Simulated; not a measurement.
`CC1[SiH2]N1[SiH3]` + `C=C(N)S` → `C=C(N)S[SiH3]` + `CC1N[SiH2]1`  (ligand exchange at the Si–N bond)

Program: an electronic-structure code. Geometries: PBE0-D4/def2-TZVP. ΔE: electronic, gas phase. CBS: MP2 limit from def2 TZ/QZ plus the TZ coupled-cluster correction, frozen cores. DFT in def2-TZVPP. One conformer a species, not always the lowest.

```csv
species,PBE0 energy (Eh)
`CC1[SiH2]N1[SiH3]`,-715.01085
`C=C(N)S`,-531.90917
`C=C(N)S[SiH3]`,-822.51023
`CC1N[SiH2]1`,-424.40990
```

Q: Work out ΔE.

A: ΔE = (-822.51023) + (-424.40990) − (-715.01085) − (-531.90917) = -0.00011 Eh = -0.3 kJ/mol. CCSD(T)/CBS gives +5.9 kJ/mol.

Largest T1 diagnostic among the species: 0.012.

In def2-TZVPP, CCSD(T) changes the Hartree–Fock value by −14.1 kJ/mol (the triples alone add −3.1 kJ/mol) and MP2 changes it by −14.1 kJ/mol. From PBE to PBE0 (25 % exact exchange), in def2-TZVPP and without D4, ΔE moves by +4.1 kJ/mol.

Wall-clock times of runs on species here: CCSD(T)/def2-TZVPP single point (4 runs), 71 s to 11 min each. They ran on 2 to 4 threads of various AMD EPYC and Arm Neoverse processors. Shared hosts; development build.
